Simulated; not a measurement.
Consider the ligand exchange at a Ge–Cl bond: `[CH3][GeH]([SH])[Cl]` + NH₃ → `[CH3][GeH]([NH2])[SH]` + HCl.

Computed with an electronic-structure code on PBE0-D4/def2-TZVP structures; ΔE is electronic, products minus reactants. CBS: MP2 limit from def2 TZ/QZ plus the TZ coupled-cluster correction, frozen cores. This one scheme is used for every species. DFT in def2-TZVPP. B3LYP here is the variant with VWN-RPA as its local correlation; programs differ in this. For Ge outer-core shells are correlated without core-valence functions, which leaves a few kJ/mol of doubt a bond. Scalar relativity is left out up to krypton. Each species was taken in one conformer, which may not be the lowest.

(1) Is it downhill or uphill in electronic energy at CCSD(T)/CBS, and by how much? (Estimate.)

(2) What do these levels give: PBE-D4, PBE0-D4, B3LYP-D4, ωB97M-V, PBE0, B3LYP, HF/def2-TZVPP, MP2/def2-TZVPP, SCS-MP2/def2-TZVPP, HF/def2-QZVPP, MP2/def2-QZVPP, CCSD/CBS(def2)? (Best estimate.)

Largest T1 diagnostic among the species: 0.010.

## Answers

(1) The calculation gave: Uphill: ΔE = +0.77 eV.

(2) The calculation gave: PBE-D4 0.83, PBE0-D4 0.83, B3LYP-D4 0.83, ωB97M-V 0.81, PBE0 0.83, B3LYP 0.83, HF/def2-TZVPP 0.84, MP2/def2-TZVPP 0.77, SCS-MP2/def2-TZVPP 0.76, HF/def2-QZVPP 0.84, MP2/def2-QZVPP 0.79, CCSD/CBS(def2) 0.77 eV.

In def2-TZVPP, CCSD(T) changes the Hartree–Fock value by −0.10 eV (the triples alone add +0.00 eV) and MP2 changes it by −0.07 eV.

Wall-clock times of runs on species here (2 to 11 atoms): B97M-V/def2-TZVPP single point (3 runs), 0.7 to 11 s each on 2 threads; MP2/def2-QZVPP single point (2 runs), 3.7 to 25 s each on 2 to 4 threads, plus one NVIDIA H100 GPU for one of the runs. They ran on AMD EPYC 7R13 or Arm Neoverse V2 (where recorded). Some hosts and some GPUs were shared with other jobs. The program was a development build.
